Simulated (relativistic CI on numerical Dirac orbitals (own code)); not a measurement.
**Electric-dipole lines of Rn35+**

Computed by Dirac-Coulomb-Breit CI, orbitals from a KLI potential per configuration, model QED (radiative potential, 1s self-energy scaled to tabulated hydrogen-like ionisation energies), unscaled Slater integrals (own radial code, finite nucleus).

Configuration list (outside the closed core [Ar] 3d10): 4s²4p⁶4d¹⁰4f⁵, 4s²4p⁶4d⁹4f⁶, 4s²4p⁶4d¹⁰4f⁴5s, 4s²4p⁶4d¹⁰4f⁴5p, 4s²4p⁶4d¹⁰4f³5s², 4s²4p⁵4d¹⁰4f⁶, 4s²4p⁶4d¹⁰4f³5s5p, 4s²4p⁶4d¹⁰4f⁴5d, 4s4p⁶4d¹⁰4f⁶, 4s²4p⁶4d¹⁰4f³5p², 4s²4p⁶4d¹⁰4f³5s5d, 4s²4p⁶4d¹⁰4f⁴6p, 4p⁶4d¹⁰4f⁷. Levels of other configurations are missing.

```
λ vac (Å)                       Lower                      Upper   A (s⁻¹)        gf  Branching (%)
   43.561    4s²4p⁶4d¹⁰4f⁵ ⁴G°5/2 [1]   4s²4p⁶4d⁹4f⁶ ⁶F7/2 [359]  1.11e+09  2.53e-03           27.0
   43.769    4s²4p⁶4d¹⁰4f⁵ ⁴G°5/2 [1]   4s²4p⁶4d⁹4f⁶ ⁴G7/2 [347]  2.69e+09  6.17e-03           26.3
   43.869    4s²4p⁶4d¹⁰4f⁵ ⁴G°5/2 [1]   4s²4p⁶4d⁹4f⁶ ⁶G5/2 [337]  1.58e+09  2.73e-03           20.4
   44.105    4s²4p⁶4d¹⁰4f⁵ ⁶H°7/2 [2]   4s²4p⁶4d⁹4f⁶ ⁶F9/2 [381]  7.04e+08  2.05e-03           11.4
   44.112    4s²4p⁶4d¹⁰4f⁵ ⁶H°7/2 [2]   4s²4p⁶4d⁹4f⁶ ⁴G7/2 [379]  4.15e+09  9.68e-03           37.2
   44.182    4s²4p⁶4d¹⁰4f⁵ ⁶H°7/2 [2]   4s²4p⁶4d⁹4f⁶ ⁶K9/2 [375]  2.61e+09  7.65e-03           37.5
   44.364    4s²4p⁶4d¹⁰4f⁵ ⁶H°5/2 [3]   4s²4p⁶4d⁹4f⁶ ⁴G7/2 [379]  2.66e+09  6.29e-03           23.9
   44.491    4s²4p⁶4d¹⁰4f⁵ ⁶H°9/2 [6]   4s²4p⁶4d⁹4f⁶ ⁶H9/2 [398]  1.71e+09  5.07e-03           20.3
   44.525    4s²4p⁶4d¹⁰4f⁵ ⁶H°5/2 [3]   4s²4p⁶4d⁹4f⁶ ⁶F5/2 [368]  2.19e+09  3.90e-03           34.2
   44.577    4s²4p⁶4d¹⁰4f⁵ ⁶H°9/2 [6]  4s²4p⁶4d⁹4f⁶ ⁴I11/2 [388]  1.48e+09  5.28e-03           23.3
   44.653    4s²4p⁶4d¹⁰4f⁵ ⁶H°9/2 [6]   4s²4p⁶4d⁹4f⁶ ⁴G7/2 [379]  1.15e+09  2.74e-03           10.3
   44.786   4s²4p⁶4d¹⁰4f⁵ ⁶H°11/2 [8]   4s²4p⁶4d⁹4f⁶ ⁶H9/2 [398]  2.00e+09  6.01e-03           23.8
   44.843    4s²4p⁶4d¹⁰4f⁵ ⁶F°7/2 [9]   4s²4p⁶4d⁹4f⁶ ⁶H9/2 [398]  2.38e+09  7.17e-03           28.3
   44.873   4s²4p⁶4d¹⁰4f⁵ ⁶H°11/2 [8]  4s²4p⁶4d⁹4f⁶ ⁴I11/2 [388]  1.11e+09  4.03e-03           17.6
   44.875   4s²4p⁶4d¹⁰4f⁵ ²L°15/2 [7]  4s²4p⁶4d⁹4f⁶ ⁶H13/2 [384]  1.06e+09  4.49e-03           26.0
   44.878    4s²4p⁶4d¹⁰4f⁵ ⁶H°5/2 [3]   4s²4p⁶4d⁹4f⁶ ⁴G7/2 [347]  2.48e+09  6.00e-03           24.4
   44.936    4s²4p⁶4d¹⁰4f⁵ ⁶H°9/2 [6]  4s²4p⁶4d⁹4f⁶ ⁶K11/2 [360]  8.59e+08  3.12e-03           21.5
   45.014  4s²4p⁶4d¹⁰4f⁵ ⁴I°13/2 [10]  4s²4p⁶4d⁹4f⁶ ⁶K15/2 [390]  1.22e+09  5.93e-03           30.1
   45.022    4s²4p⁶4d¹⁰4f⁵ ⁶F°3/2 [4]   4s²4p⁶4d⁹4f⁶ ⁶G3/2 [344]  2.05e+09  2.49e-03           29.9
   45.168    4s²4p⁶4d¹⁰4f⁵ ⁶H°7/2 [2]   4s²4p⁶4d⁹4f⁶ ⁴I9/2 [311]  6.09e+08  1.86e-03           24.4
   45.174    4s²4p⁶4d¹⁰4f⁵ ⁶H°9/2 [6]   4s²4p⁶4d⁹4f⁶ ⁴G7/2 [347]  1.18e+09  2.90e-03           11.6
   45.260    4s²4p⁶4d¹⁰4f⁵ ⁶H°7/2 [2]   4s²4p⁶4d⁹4f⁶ ⁸G5/2 [304]  1.40e+09  2.58e-03           17.2
   45.306    4s²4p⁶4d¹⁰4f⁵ ⁴G°5/2 [1]   4s²4p⁶4d⁹4f⁶ ⁶F3/2 [265]  2.98e+09  3.67e-03           48.9
   45.362   4s²4p⁶4d¹⁰4f⁵ ²L°15/2 [7]  4s²4p⁶4d⁹4f⁶ ⁶L17/2 [350]  5.55e+08  3.08e-03           21.5
   45.389   4s²4p⁶4d¹⁰4f⁵ ²L°15/2 [7]  4s²4p⁶4d⁹4f⁶ ⁸F13/2 [349]  1.70e+09  7.36e-03           37.6
   45.526    4s²4p⁶4d¹⁰4f⁵ ⁶H°5/2 [3]   4s²4p⁶4d⁹4f⁶ ⁸G5/2 [304]  1.80e+09  3.35e-03           22.1
   45.619    4s²4p⁶4d¹⁰4f⁵ ⁶F°7/2 [9]   4s²4p⁶4d⁹4f⁶ ⁴G9/2 [342]  2.07e+09  6.46e-03           37.6
   45.626    4s²4p⁶4d¹⁰4f⁵ ⁶F°3/2 [4]   4s²4p⁶4d⁹4f⁶ ⁸G5/2 [304]  1.66e+09  3.10e-03           20.3
   45.672  4s²4p⁶4d¹⁰4f⁵ ⁴G°11/2 [13]  4s²4p⁶4d⁹4f⁶ ⁶H11/2 [387]  1.44e+09  5.39e-03           26.9
   45.705  4s²4p⁶4d¹⁰4f⁵ ⁴G°11/2 [13]  4s²4p⁶4d⁹4f⁶ ⁶H13/2 [384]  1.04e+09  4.58e-03           25.5
```

Terms are leading LS components. Brackets give the number of a level in order of energy, since labels repeat. The list gives strong lines, with weight on those to low levels, without lines whose two gauges differ by over a factor of 2.5, among the lowest 400 of 9793 levels, so that lines to higher ones, which can be the strongest, are missing. Levels whose partners in the same complex of configurations lie outside the list can be far off, and so can their lines. Rates are taken at the computed energies, electric ones in the length gauge.

At this charge energies of transitions that change n are usually good to better than 1 %, and those within a shell (Δn = 0) to a few per cent. Terms inside the open d or f shell come out 10 to 20 % too wide with unscaled integrals.

LS names give the leading component of a level, which can be under half, so a name can repeat, a term be missing and a line seem to break the LS rules.

Run time: the calculation behind this took 20 s of wall time on one thread (processor not recorded).
